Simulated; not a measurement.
Which isomer of C2H10SiSn gives these data?

These gas-phase data were calculated for one isomer of C2H10SiSn at PBE0-D3(BJ)/def2-SVP (harmonic, unscaled wavenumbers; equilibrium rotational constants with average atomic masses):

```
rotational constants            : 4.92, 1.318, 1.126 GHz
all wavenumbers above 1500 cm⁻¹ : 3168, 3167, 3158, 3158, 3055, 3055, 2198, 1916, 1913, 1906
```

Candidates:

(1) `C[SiH2][SnH2][CH3]`, a singlet
(2) `C[SiH](C)[SnH3]`, a singlet

Task: Which candidate do the data belong to?

Result: Candidate (2). 1 mode lies between 2000 and 2380 cm⁻¹, one for each Si–H bond, while (1) has 2.

The same quantities for all candidates:

|  | rotational constants (GHz) | wavenumbers above 1500 cm⁻¹ | E above the lowest, PBE0-D3(BJ)/def2-SVP (kcal/mol) |
| --- | --- | --- | --- |
| (1) | 6.61, 1.358, 1.179 | 3192, 3192, 3171, 3168, 3074, 3061, 2207, 2203, 1901, 1898 | 5.5 |
| (2) | 4.92, 1.318, 1.126 | 3168, 3167, 3158, 3158, 3055, 3055, 2198, 1916, 1913, 1906 | 0.0 |

Harmonic stretches to hydrogen usually lie a few per cent above observed fundamentals. Each candidate is one conformer. Atoms past krypton carry core potentials. Programs: an electronic-structure code.

Timing: 4 timed runs behind this (inputs of 14 atoms) took 18 s to 3.3 min of wall time each, on 2 threads of Arm Neoverse V2. Launch command: `dft run input.yaml --threads 2 --pin off --max-ram 4350MiB --events-out events.jsonl --progress --plain --runs-dir runs`. The hosts were shared, and the program was a development build.
